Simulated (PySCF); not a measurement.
## Simulated characterisation data

Rapidly exchanging positions averaged, one conformer, no solvent model, relativity neglected. Shielding tensors at PBE0/pcSseg-1 (GIAO); geometry from GFN2-xTB; PySCF 2.14.

δ = σ(ref) − σ, references computed at the same level: 1H (31.72 ppm), 13C (186.93 ppm) vs TMS. Splittings of carbon signals by F and P are missing where no couplings were computed. Where no couplings were computed, multiplicities follow the n + 1 count of equivalent neighbours, and m marks all less simple cases (inequivalent or close neighbours, rings, F or P nearby). Shifts are as computed. Against solution values, carbons near 30 ppm lie about +3 ppm off and those near 130 ppm about +5 ppm; carbons on Cl a further +6 ppm. Of 1211 compounds with measured shifts, 218 miss one by over three times the rms of a fit or turn the order of signals round; such compounds aren't used in these exercises. Carbons bonded to Cl come out too deshielded.

Compound 1 (C6H9ClO3). 1H NMR (500 MHz, computed): δ 3.76 (t, 2H), 2.70 (t, 2H), 2.38 (q, 2H), 1.17 (t, 3H). 13C{1H} NMR (computed): δ 174.1, 171.5, 44.5, 42.6, 31.8, 9.9. Structure: SMILES CCC(=O)OC(=O)CCCl.

Compound 2 (C2H10FNSi4). 1H NMR (500 MHz, computed): δ 5.19 (m, 2H), 5.10 (s, 2H), 4.88 (s, 6H). 13C{1H} NMR (computed): δ 118.6, 117.7. Structure: `[SiH3]N([SiH2]C#C[SiH2]F)[SiH3]`.

Compound 3 (C2H12O2Si4). 1H NMR (500 MHz, computed): δ 6.86 (m, 1H), 6.43 (m, 1H), 6.07 (m, 1H), 5.89 (m, 1H), 5.27 (s, 3H), 4.97 (m, 1H), 4.90 (m, 1H), 3.57 (d, 3H). 13C{1H} NMR (computed): δ 150.4, 141.4. Structure: `C=C[Si@H]([SiH3])O[SiH2]O[SiH3]`.

Timing: 3 timed runs behind this (PBE0/pcSseg-1 NMR shielding; inputs of 18 to 20 atoms) needed 44 s to 1.7 min of wall time each, on one thread of Arm Neoverse V2 or Intel Xeon at 2.5 GHz. The hosts were shared with other jobs.
